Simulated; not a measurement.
Values are calculated unless marked as measured or tabulated.
Ionisation ladder of neptunium, from Np LXVII to Np LXXXVIII. Each ion is in the ground configuration listed by NIST, and IE = E(next ion) - E(this ion). Code: a radial shooting solver on a logarithmic mesh with Libxc functionals. Model: non-relativistic Kohn-Sham, LDA (Slater exchange, Perdew-Wang correlation), spin-unpolarised, spherical densities, point nucleus; relativity is left out, which matters for an element this heavy.

\begin{tabular}{lrrrrrrrr}
species & configuration & E (hartree) & IE, Delta-SCF (eV) & -e(HOMO) (eV) & HOMO & IE, NIST (eV) & kind & error (eV) \\ \hline
Np LXVII & [Ar] 3d9 & -22330.8084 & 7806.7 & 7720.4 & 3d & 7770 & theory & +36.7 \\
Np LXVIII & [Ar] 3d8 & -22043.9175 & 7980.2 & 7893.2 & 3d & 7950 & theory & +30.2 \\
Np LXIX & [Ar] 3d7 & -21750.6521 & 8155.0 & 8067.3 & 3d & 8130 & theory & +25.0 \\
Np LXX & [Ar] 3d6 & -21450.9627 & 8331.1 & 8242.8 & 3d & 8310 & theory & +21.1 \\
Np LXXI & [Ar] 3d5 & -21144.8001 & 8508.6 & 8419.6 & 3d & 8480 & theory & +28.6 \\
Np LXXII & [Ar] 3d4 & -20832.1166 & 8687.3 & 8597.7 & 3d & 8890 & theory & -202.7 \\
Np LXXIII & [Ar] 3d3 & -20512.8653 & 8867.2 & 8777.0 & 3d & 9070 & theory & -202.8 \\
Np LXXIV & [Ar] 3d2 & -20187.0009 & 9048.4 & 8957.6 & 3d & 9270 & theory & -221.6 \\
Np LXXV & [Ar] 3d1 & -19854.4796 & 9230.6 & 9139.3 & 3d & 9450 & theory & -219.4 \\
Np LXXVI & [Ar] & -19515.2601 & 9714.0 & 9635.8 & 3p & 9970 & theory & -256.0 \\
Np LXXVII & [Ne] 3s2 3p5 & -19158.2755 & 9870.9 & 9792.4 & 3p & 10130 & theory & -259.1 \\
Np LXXVIII & [Ne] 3s2 3p4 & -18795.5270 & 10028.1 & 9949.4 & 3p & 10300 & theory & -271.9 \\
Np LXXIX & [Ne] 3s2 3p3 & -18427.0023 & 10185.4 & 10106.7 & 3p & 10470 & theory & -284.6 \\
Np LXXX & [Ne] 3s2 3p2 & -18052.6948 & 10342.7 & 10264.1 & 3p & 11730 & theory & -1387.3 \\
Np LXXXI & [Ne] 3s2 3p1 & -17672.6068 & 10499.5 & 10421.3 & 3p & 11930 & theory & -1430.5 \\
Np LXXXII & [Ne] 3s2 & -17286.7565 & 10816.8 & 10745.0 & 3s & 12320 & theory & -1503.2 \\
Np LXXXIII & [Ne] 3s1 & -16889.2481 & 10954.9 & 10887.7 & 3s & 12500 & theory & -1545.1 \\
Np LXXXIV & [Ne] & -16486.6633 & 25393 & 25185 & 2p & 25870 & theory & -476.8 \\
Np LXXXV & [He] 2s2 2p5 & -15553.4797 & 25810 & 25602 & 2p & 26300 & theory & -489.5 \\
Np LXXXVI & [He] 2s2 2p4 & -14604.9616 & 26229 & 26020 & 2p & 26770 & theory & -541.2 \\
Np LXXXVII & [He] 2s2 2p3 & -13641.0710 & 26648 & 26438 & 2p & 27210 & theory & -562.5 \\
Np LXXXVIII & [He] 2s2 2p2 & -12661.7919 & 27066 & 26857 & 2p & 31910 & theory & -4844.3 \\
\end{tabular}

Reference values: NIST Atomic Spectra Database (exp. = measured, semi-emp. = semi-empirical, theory = theoretical value adopted there). The ionisation energy per charge of the ion left behind rises most, in proportion, at Np LXXXIV ([Ne]), from 131.99 to 302.30 eV. Relativity is left out here, which matters for elements this heavy. Spin polarisation and multiplet splitting are left out, so open shells lie too high by an amount that depends on their filling.

Beside tabulated values, note that spin-unpolarised runs miss the spin-polarisation part of the exchange energy of open shells.

Run times: 23 timed runs behind this needed 0.02 to 0.05 s of wall time each (median 0.04 s), on one thread (processor not recorded).
